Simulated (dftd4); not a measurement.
Cl₄Sn (SMILES [Cl][Sn]([Cl])([Cl])[Cl]), singlet, geometry from GFN2-xTB (such geometries of metal compounds can be far from the true shape).

Here is a job for dftd4.
```
$ dftd4 mol.xyz --func wb97x --charge 0 --json dftd4.json --noedisp --property

# file mol.xyz
5

Cl    -1.80032643    -0.84416493    -1.18851803
Sn     0.00000000     0.00000000    -0.00000000
Cl    -0.31676548     2.26357933     0.37713794
Cl     1.94528107    -0.31513236    -1.21775939
Cl     0.17181084    -1.10428204     2.02913947
```

What does this run give for the dispersion energy, partial charges in atom order?


The dispersion energy comes out as -20.67 kcal/mol. The partial charges in atom order is Cl1 -0.13, Sn2 0.54, Cl3 -0.13, Cl4 -0.13, Cl5 -0.13.
